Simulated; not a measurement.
In8+, configuration [Ar] 3d10 4s2 4p5 4d6 (not the ground configuration).

All-electron calculation, scalar-relativistic Kohn-Sham, PBEsol, spin-polarised, spherical densities, finite nucleus; open shells are filled with parallel spins first (spin-orbit coupling, left out, can overturn this in heavy ions); Fermi nuclear charge, rms radius 4.6156 fm. Program: a radial shooting solver on a logarithmic mesh with Libxc functionals.

Energy parts (eV):
| part | energy |
|---|---|
| total | -159389.763 |
| kinetic | 166142.873 |
| electron-nucleus | -379626.974 |
| Hartree | 58230.688 |
| exchange-correlation | -4136.350 |

Orbitals (lengths in bohr, moments of r in powers of bohr; <r^-3> diverges for s and p1/2):
1s up: occ. 1; eigenvalue (eV) -27885.85; <r^2> 0.001195; <r^4> 3.723e-06; <1/r> 51.83
1s down: occ. 1; eigenvalue (eV) -27885.53; <r^2> 0.001195; <r^4> 3.723e-06; <1/r> 51.83
2s up: occ. 1; eigenvalue (eV) -4301.149; <r^2> 0.01948; <r^4> 0.0006519; <1/r> 11.81
2s down: occ. 1; eigenvalue (eV) -4299.684; <r^2> 0.01948; <r^4> 0.0006517; <1/r> 11.81
2p up: occ. 3; eigenvalue (eV) -3876.546; <r^2> 0.01536; <r^-3> 4371; <r^4> 0.0004681; <1/r> 11.38
2p down: occ. 3; eigenvalue (eV) -3875.271; <r^2> 0.01536; <r^-3> 4373; <r^4> 0.0004678; <1/r> 11.38
3s up: occ. 1; eigenvalue (eV) -932.3768; <r^2> 0.1388; <r^4> 0.02944; <1/r> 4.185
3s down: occ. 1; eigenvalue (eV) -931.3523; <r^2> 0.1386; <r^4> 0.02931; <1/r> 4.185
3p up: occ. 3; eigenvalue (eV) -793.3762; <r^2> 0.1396; <r^-3> 803.2; <r^4> 0.03118; <1/r> 3.987
3p down: occ. 3; eigenvalue (eV) -792.2247; <r^2> 0.1393; <r^-3> 803.1; <r^4> 0.03101; <1/r> 3.988
3d up: occ. 5; eigenvalue (eV) -577.7537; <r^2> 0.1244; <r^-3> 110.5; <r^4> 0.02861; <1/r> 3.761
3d down: occ. 5; eigenvalue (eV) -576.2277; <r^2> 0.1241; <r^-3> 110.5; <r^4> 0.02838; <1/r> 3.762
4s up: occ. 1; eigenvalue (eV) -256.5975; <r^2> 0.7557; <r^4> 0.8264; <1/r> 1.694
4s down: occ. 1; eigenvalue (eV) -250.5864; <r^2> 0.7558; <r^4> 0.8300; <1/r> 1.697
4p up: occ. 3; eigenvalue (eV) -213.0951; <r^2> 0.8594; <r^-3> 158.6; <r^4> 1.092; <1/r> 1.564
4p down: occ. 2; eigenvalue (eV) -207.0850; <r^2> 0.8627; <r^-3> 158.8; <r^4> 1.107; <1/r> 1.564
4d up: occ. 5; eigenvalue (eV) -147.8033; <r^2> 1.105; <r^-3> 17.55; <r^4> 1.913; <1/r> 1.341
4d down: occ. 1; eigenvalue (eV) -142.0375; <r^2> 1.124; <r^-3> 17.39; <r^4> 2.002; <1/r> 1.333

The highest occupied level is 4d down at -142.04 eV. The electron density at the nucleus is 1.793e+05 e/bohr^3 (large components only). Spin moment in Bohr magnetons: 5.

Cost: the run behind this took 0.22 s of wall time on one thread (processor not recorded).
